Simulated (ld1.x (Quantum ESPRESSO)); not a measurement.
Configuration tests for N (Z = 7) (PAW)

ld1.x (Quantum ESPRESSO) 7.5 input, shortened:

```
&input
   title='N', zed=7., rel=1, dft='PBE', iswitch=3,
   config='[He] 2s2 2p3 3d-2'
 /
 &inputp
   pseudotype=3, lpaw=.true., tm=.true., lloc=-1, rcloc=1.05,
   nlcc=.true., new_core_ps=.true., rcore=0.95,
   which_augfun='PSQ', rmatch_augfun=0.65
 /
5
2S  1  0   2.00   0.00  0.90  1.10  0.0
2S  1  0   0.00  -0.35  0.90  1.10  0.0
2P  2  1   3.00   0.00  1.60  1.95  0.0
2P  2  1   0.00   0.15  1.60  1.95  0.0
3D  3  2  -2.00   0.20  1.60  2.20  0.0
 &test
   configts(1)='2s2 2p3'
 /
```

Energies are relative to the spin-unpolarised reference configuration 2s2 2p3; without spin polarisation the order of configurations can differ from experiment.

Its overlap operator is not positive definite in a basis up to 400 Ry (lowest eigenvalue d -1.41), so the file is unfit for use: the generalised eigenproblem breaks down once the basis is large enough, and its test numbers describe a broken file.

| valence configuration | charge | ΔE all-electron (eV) | error AE − PS (meV) |
| --- | --- | --- | --- |
| 2s2 2p2 | +1 | 13.591 | -2.1 |
| 2s2 2p1 | +2 | 42.445 | -11 |
| 2s2 2p0 | +3 | 89.528 | +2.2 |
| 2s0 2p5 | 0 | 23.041 | -2.3 |
| 2s1 2p4 | 0 | 11.508 | -0.6 |
| 2s1 2p3 | +1 | 25.372 | -3.4 |
| 2s2 2p3.3 | -0.3 | -1.619 | +0.1 |

Levels in the configuration 2s2 2p0:

```
level  all-electron (eV)  pseudo (eV)
   2s            -68.125      -68.136
```

The ghost test of this file was not conclusive.

Run time: the calculation behind this took 0.94 s on one thread (processor not recorded).
